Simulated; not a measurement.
Ionisation ladder of dubnium, from Db4+ to Db11+. Each ion is in the ground configuration listed by NIST, and IE = E(next ion) - E(this ion). Method: non-relativistic Kohn-Sham, r2SCAN, spin-polarised, spherical densities, point nucleus; open shells are filled with parallel spins first (spin-orbit coupling, left out, can overturn this in heavy ions); meta-GGA in the generalised Kohn-Sham scheme; relativity is left out, which matters for an element this heavy; computed with a radial shooting solver on a logarithmic mesh with Libxc functionals.

species  configuration  IE, Delta-SCF (eV)  -e(HOMO) (eV)     HOMO  <r> HOMO (bohr)  IE, NIST (eV)    kind  error (eV)
Db4+     [Rn] 5f14 6d1              45.488         40.003    6d up             1.89             43  theory      +2.488
Db5+         [Rn] 5f14              100.32         83.904       6p             1.46             86  theory       +14.3
Db6+         [Rn] 5f13              121.76         100.51  6p down             1.42             99  theory       +22.9
Db7+         [Rn] 5f12              144.05         117.78  6p down             1.38            126  theory       +18.0
Db8+         [Rn] 5f11              167.13         135.67  6p down             1.35            145  theory       +22.0
Db9+         [Rn] 5f10              190.93         154.14  6p down             1.32            172  theory       +18.9
Db10+         [Rn] 5f9              215.41         173.15  6p down             1.29            196  theory       +19.4
Db11+         [Rn] 5f8              240.52         192.69  6p down             1.27            221  theory       +19.6

Reference values: NIST Atomic Spectra Database (exp. = measured, semi-emp. = semi-empirical, theory = theoretical value adopted there). The ionisation energy per charge of the ion left behind rises most, in proportion, at Db5+ ([Rn] 5f14), from 9.098 to 16.720 eV. Relativity is left out here, which matters for elements this heavy. Open shells are spherical and high-spin; term and fine-structure splittings are not resolved.

Timing: 9 timed runs behind this took 0.28 to 5.6 s of wall time each (median 0.29 s), on one thread (processor not recorded).
